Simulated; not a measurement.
Ra III, 86 electrons, occupied as [Rn]. Method: scalar-relativistic Kohn-Sham, r2SCAN, spin-polarised, spherical densities, finite nucleus; meta-GGA in the generalised Kohn-Sham scheme; Fermi nuclear charge, rms radius 5.7211 fm; computed with a radial shooting solver on a logarithmic mesh with Libxc functionals.

Unscreened Slater integrals over Kohn-Sham orbitals (cm^-1). They are taken over the spin-up orbitals.

integral    value
F0(6p,6p)   96090
F2(6p,6p)   52660
F0(6p,6s)  104690
G1(6p,6s)   65927
F0(6p,5d)  117360
F2(6p,5d)   38613
G1(6p,5d)   12333
G3(6p,5d)   11409
F0(6s,6s)  117390
F0(6s,5d)  138640
G2(6s,5d)   24930
F0(5d,5d)  198400
F2(5d,5d)  105030
F4(5d,5d)   71166

Timing: the calculation behind this needed 0.29 s on one thread (processor not recorded).
